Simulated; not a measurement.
CH$_{7}$NSSi, closed shell: a nudged elastic band.

Input (in.yaml):

```yaml
crystal:
  periodic: [false, false, false]
  atoms:
    - {symbol: Si, position_ang: [0.054828, -1.085268, -0.506294]}
    - {symbol: S, position_ang: [1.686054, -2.330428, 0.078122]}
    - {symbol: N, position_ang: [0.337006, 0.524802, -0.012634]}
    - {symbol: C, position_ang: [-0.697877, 1.509996, 0.216304]}
    - {symbol: H, position_ang: [1.252977, 0.915456, -0.167571]}
    - {symbol: H, position_ang: [-1.242017, -1.471815, 0.107677]}
    - {symbol: H, position_ang: [-0.013742, -1.348145, -1.971959]}
    - {symbol: H, position_ang: [1.591861, -2.023358, 1.383161]}
    - {symbol: H, position_ang: [-1.628640, 1.004252, 0.484168]}
    - {symbol: H, position_ang: [-0.904864, 2.135813, -0.660518]}
    - {symbol: H, position_ang: [-0.435686, 2.168695, 1.049547]}
basis:
  gaussian: {orbitals: def2-SVP}
hamiltonian: {xc: pbe0, dispersion: d4}
neb:
  images: 1
  climbing: true
  max_iterations: 30
  initial_path: idpp
  final_atoms:
    - {symbol: Si, position_ang: [-0.388441, -0.863480, -0.905768]}
    - {symbol: S, position_ang: [1.795825, -1.900725, 0.506157]}
    - {symbol: N, position_ang: [-0.355581, 0.709591, -0.718025]}
    - {symbol: C, position_ang: [-0.858759, 1.639144, 0.237574]}
    - {symbol: H, position_ang: [2.469914, -0.816896, 0.087626]}
    - {symbol: H, position_ang: [-1.255354, -1.854972, -0.195418]}
    - {symbol: H, position_ang: [0.199929, -1.427179, -2.138579]}
    - {symbol: H, position_ang: [1.374468, -1.276817, 1.617938]}
    - {symbol: H, position_ang: [-1.545517, 1.217648, 0.988295]}
    - {symbol: H, position_ang: [-1.397492, 2.451014, -0.267198]}
    - {symbol: H, position_ang: [-0.039091, 2.122671, 0.787396]}
```

Command:

```bash
dft run in.yaml --threads 4 --pin off --events-out ev --progress --plain --max-ram 9574MiB
```

The run's output:

```
Functional definition: PBE0
  name "PBE0"
  cite "Adamo & Barone, J. Chem. Phys. 110, 6158 (1999) doi:10.1063/1.478522"
  cite "Perdew, Burke & Ernzerhof, Phys. Rev. Lett. 77, 3865 (1996) doi:10.1103/PhysRevLett.77.3865"
  parent pbe
  parameter a = 0.25
  parameter kappa = 0.804
  parameter beta = 0.06672455060314922
  exchange = (1 - a)*pbe_x(kappa = kappa, mu = beta*pi^2/3) + a*exact_x
  correlation = pbe_c(beta = beta)
1056 factors; integrals over basis functions are off by at most 5.7e-4 eV
mean field evaluation 1: about -21332.2202 eV, gradient 4.8e1 eV
mean field evaluation 2: about -21326.8465 eV, gradient 6.7e1 eV
mean field evaluation 4: about -21337.2481 eV, gradient 2.5e0 eV
mean field evaluation 8: about -21337.2792 eV, gradient 1.0e-1 eV
mean field evaluation 16: about -21337.2792 eV, gradient 5.1e-5 eV
mean field -21337.27919760 eV, -784.1305475843 hartree, gradient 5.1e-5 eV, S^2 0.000000; 0 other end points of the search recorded, 0 dependent functions left out
the calculation of the forces begins
reference -21337.27922449 eV, -784.1305485728 hartree; 25, 25 occupied and 74, 74 virtual orbitals, 1056 factors
1053 factors; integrals over basis functions are off by at most 8.7e-4 eV
mean field evaluation 32: about -21334.5083 eV, gradient 6.4e-6 eV
mean field -21334.50829017 eV, -784.0287186147 hartree, gradient 6.3e-6 eV, S^2 0.000000; 0 other end points of the search recorded, 0 dependent functions left out
the calculation of the forces begins
reference -21334.50831728 eV, -784.0287196111 hartree; 25, 25 occupied and 74, 74 virtual orbitals, 1053 factors
WARN: NEB end point (image 0): max|allowed force component| = 3.441e-1 eV/Å (the criterion of neb.relax_end_points is 1.000e-2). That is over neb.f_tol: it is no minimum, so the barrier can be far off. Relax it first
WARN: NEB end point (image 2): max|allowed force component| = 5.310e-1 eV/Å (the criterion of neb.relax_end_points is 1.000e-2). That is over neb.f_tol: it is no minimum, so the barrier can be far off. Relax it first
1056 factors; integrals over basis functions are off by at most 4.6e-4 eV
mean field -21332.35947734 eV, -783.9497511997 hartree, gradient 1.9e-5 eV, S^2 0.000000; 0 other end points of the search recorded, 0 dependent functions left out
the calculation of the forces begins
reference -21332.35950443 eV, -783.9497521952 hartree; 25, 25 occupied and 74, 74 virtual orbitals, 1056 factors
NEB iter   1: max|band force component| = 1.899e0 eV/Å  barrier→ = 4.9064 eV  barrier← = 2.1424 eV  Δτ_max = 0.2000 Å  (84 SCF iters)
NEB iter   2: max|band force component| = 1.934e0 eV/Å  barrier→ = 3.6967 eV  barrier← = 0.9327 eV  Δτ_max = 0.2000 Å  (31 SCF iters)
NEB iter   3: max|band force component| = 1.654e0 eV/Å  barrier→ = 2.9523 eV  barrier← = 0.1883 eV  Δτ_max = 0.2000 Å  (29 SCF iters)
NEB iter   4: max|band force component| = 9.910e-1 eV/Å  barrier→ = 2.7640 eV  barrier← = 0.0000 eV  Δτ_max = 0.1339 Å  (29 SCF iters)
NEB iter   5: max|band force component| = 7.873e-1 eV/Å  barrier→ = 2.7640 eV  barrier← = 0.0000 eV  Δτ_max = 0.0411 Å  (28 SCF iters)
NEB iter   6: max|band force component| = 5.369e-1 eV/Å  barrier→ = 2.7640 eV  barrier← = 0.0000 eV  Δτ_max = 0.0207 Å  (26 SCF iters)
NEB iter   7: max|band force component| = 3.718e0 eV/Å  barrier→ = 1.9219 eV  barrier← = -0.8422 eV  CI = image 1  Δτ_max = 0.2000 Å  (25 SCF iters)
NEB iter   8: max|band force component| = 3.349e0 eV/Å  barrier→ = 1.9569 eV  barrier← = -0.8072 eV  CI = image 1  Δτ_max = 0.1978 Å  (29 SCF iters)
NEB iter   9: max|band force component| = 1.477e0 eV/Å  barrier→ = 2.7788 eV  barrier← = 0.0148 eV  CI = image 1  Δτ_max = 0.1988 Å  (34 SCF iters)
NEB iter  10: max|band force component| = 2.520e0 eV/Å  barrier→ = 3.1677 eV  barrier← = 0.4036 eV  CI = image 1  Δτ_max = 0.0978 Å  (34 SCF iters)
NEB iter  11: max|band force component| = 5.879e-1 eV/Å  barrier→ = 3.0150 eV  barrier← = 0.2509 eV  CI = image 1  Δτ_max = 0.0997 Å  (30 SCF iters)
NEB iter  12: max|band force component| = 2.714e-1 eV/Å  barrier→ = 2.9830 eV  barrier← = 0.2190 eV  CI = image 1  Δτ_max = 0.0444 Å  (29 SCF iters)
NEB iter  13: max|band force component| = 1.187e-1 eV/Å  barrier→ = 2.9747 eV  barrier← = 0.2107 eV  CI = image 1  Δτ_max = 0.0655 Å  (30 SCF iters)
NEB iter  14: max|band force component| = 1.190e-1 eV/Å  barrier→ = 2.9693 eV  barrier← = 0.2053 eV  CI = image 1  Δτ_max = 0.0327 Å  (29 SCF iters)
NEB iter  15: max|band force component| = 6.059e-2 eV/Å  barrier→ = 2.9680 eV  barrier← = 0.2040 eV  CI = image 1  Δτ_max = 0.0127 Å  (30 SCF iters)
NEB iter  16: max|band force component| = 3.702e-2 eV/Å  barrier→ = 2.9671 eV  barrier← = 0.2031 eV  CI = image 1  CI's point: of a kind that is not told: the force calls were inconclusive, a negative curvature could not be distinguished from the path's own, the only one lies far off the path, or fixed occupations may fill a level only in part  Δτ_max = 0.0000 Å  (1147 SCF iters)
WARN: NEB: the barrier is in doubt: the climbing image shows signs of a second negative curvature. Check it with more images (neb.images), a lower neb.f_tol or relaxed end points
Total energy: -21334.50630592 eV, -784.0286456949 hartree
Atom 0 at    -0.260888    -1.002699    -0.875360 Å, force     0.029128     0.018857    -0.010572 eV/Å
Atom 1 at     2.014999    -1.477090     0.331174 Å, force    -0.004475     0.016082    -0.002173 eV/Å
Atom 2 at    -0.052169     0.538448    -0.432188 Å, force    -0.044302     0.002999    -0.031922 eV/Å
Atom 3 at    -0.766612     1.531423     0.305733 Å, force     0.025295    -0.024334    -0.018146 eV/Å
Atom 4 at     1.506693    -0.151095     0.071888 Å, force     0.003948    -0.008382     0.007835 eV/Å
Atom 5 at    -1.275349    -1.975375    -0.342256 Å, force    -0.008240     0.005853     0.007418 eV/Å
Atom 6 at     0.305578    -1.494844    -2.158959 Å, force    -0.002329    -0.015412     0.005936 eV/Å
Atom 7 at     1.424944    -1.491204     1.546499 Å, force     0.001567     0.001074     0.001908 eV/Å
Atom 8 at    -1.546497     1.134616     0.986911 Å, force    -0.012213     0.003932     0.006565 eV/Å
Atom 9 at    -1.272795     2.256072    -0.361386 Å, force     0.013349    -0.004187     0.013489 eV/Å
Atom 10 at    -0.078004     2.131748     0.927946 Å, force    -0.001728     0.003519     0.019661 eV/Å
Dipole moment:    -0.081696    -0.241163     0.257478 e Å

[the SCF lines of later steps are left out]
```

The run took about 63 s on 4 CPU threads of an Arm Neoverse V2 (shared host).


The run ended normally. One image cannot map a path; it gives at best a single point between the ends.